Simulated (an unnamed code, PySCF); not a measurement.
**One recipe, two programs**

Each step was found twice, by two independent programs: unnamed code (Cholesky-factored integrals) and PySCF 2.14 (density fitting with its default auxiliary sets, JK sets also for MP2 and CCSD(T)), each with its own PBE0-D4/def2-TZVP structures. Gas-phase electronic energies, without zero-point energy, by CCSD(T) at an estimated basis limit (MP2 extrapolated from triple and quadruple zeta, plus CCSD(T) − MP2 in triple zeta); def2-TZVPP and QZVPP, frozen cores, on PBE0-D4/def2-TZVP structures. Extrapolation: Hartree–Fock as exp(−7.88 √X), correlation as X^−2.97. Barriers and step energies count from each program's own start structure, in kJ/mol.

| step | barrier, the unnamed code | barrier, PySCF | step energy, the unnamed code | step energy, PySCF |
| --- | --- | --- | --- | --- |
| CH₄BFO ([CH3][O][BH][F]) → CH₃BO ([BH]1[CH2][O]1) + HF | 379.2 | 377.7 | 293.5 | 292.5 |
| SiH₂OF₂ ([OH][SiH]([F])[F]) → SiOF₂ ([O][Si]([F])[F]) + H₂ | 293.7 | 293.3 | 243.7 | 244.0 |
| CH₅B ([BH2][CH3]) + NH₃ → BNH₄ ([BH2][NH2]) + CH₄ | 184.1 | 183.2 | -41.4 | -40.3 |
| SiH₄O ([OH][SiH3]) + CH₄ → CH₆OSi ([CH3][SiH2][OH]) + H₂ | 305.3 | 303.7 | 19.2 | 18.7 |
| BHSF₂ ([F][B]([F])[SH]) + H₂ → BHF₂ ([F][BH][F]) + H₂S | 175.3 | 173.7 | 29.2 | 29.1 |

Task: Where do the two programs differ most in the barrier, and how do such differences compare with 1 kcal/mol (0.043 eV)?

Result: For SiH₄O ([OH][SiH3]) + CH₄ → CH₆OSi ([CH3][SiH2][OH]) + H₂, by 1.7 kJ/mol. All differences lie under 1 kcal/mol.

T1 diagnostic: at most 0.015.

Labels in which every atom is bracketed show which atoms are joined, not bond orders.

Wall-clock times with 6 to 11 atoms in the input, where recorded: CCSD(T)/def2-TZVPP in the unnamed code (15 runs), 29 to 53 s each on 2 to 4 threads. They ran on various AMD EPYC, Arm Neoverse and Intel Xeon processors (where recorded). The times give a sense of scale. Some hosts were shared, and the unnamed code was a development build.
